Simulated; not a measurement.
Results of a calculation; reference values are marked as such.
Species: Ac45+. Configuration: [Kr] 4d8.

Code: a radial shooting solver on a logarithmic mesh with Libxc functionals. Model: scalar-relativistic Kohn-Sham, SCAN, spin-polarised, spherical densities, finite nucleus; open shells are filled with parallel spins first (spin-orbit coupling, left out, can overturn this in heavy ions); meta-GGA in the generalised Kohn-Sham scheme; Fermi nuclear charge, rms radius 5.6697 fm.

Energy parts (eV):
| part | energy |
|---|---|
| total | -663166.35 |
| kinetic | 774668.33 |
| electron-nucleus | -1574936.20 |
| Hartree | 146914.22 |
| exchange-correlation | -9812.70 |

Orbitals (lengths in bohr, moments of r in powers of bohr; r(max) is where P^2 peaks; r(90%) holds 90 % of the orbital's charge):
orbital,occ.,eigenvalue (eV),<r>,r(max),r(90%)
1s up,1,-109189.2,0.01433,0.008615,0.0264
1s down,1,-109189.0,0.01433,0.008615,0.0264
2s up,1,-21891.69,0.06018,0.05076,0.0939
2s down,1,-21889.81,0.06018,0.05076,0.0939
2p up,3,-18721.50,0.05561,0.04302,0.0909
2p down,3,-18719.52,0.05561,0.04302,0.0909
3s up,1,-7001.734,0.1540,0.1429,0.226
3s down,1,-7000.346,0.1540,0.1429,0.226
3p up,3,-6105.191,0.1571,0.1447,0.235
3p down,3,-6103.580,0.1571,0.1447,0.234
3d up,5,-5298.365,0.1425,0.1182,0.220
3d down,5,-5295.971,0.1425,0.1183,0.220
4s up,1,-3072.378,0.3156,0.3082,0.447
4s down,1,-3064.217,0.3158,0.3082,0.447
4p up,3,-2749.659,0.3306,0.3232,0.472
4p down,3,-2741.767,0.3309,0.3232,0.473
4d up,5,-2429.102,0.3307,0.3191,0.481
4d down,3,-2421.264,0.3309,0.3191,0.482

The highest occupied level is 4d down at -2421.3 eV. Summed over all electrons, <r^2> = 2.462 bohr^2, which gives a Langevin (diamagnetic) susceptibility term of -1.95 x 10^-6 cm^3/mol. The density falls to 0.001 e/bohr^3 at r = 0.93 bohr. Spin moment in Bohr magnetons: 2. The spin density at the nucleus is 14.65 e/bohr^3 (1s -9.39, 2s -12.40, 3s 10.98, 4s 25.46).

Cost: the calculation behind this needed 0.15 s of wall time on one thread (processor not recorded).
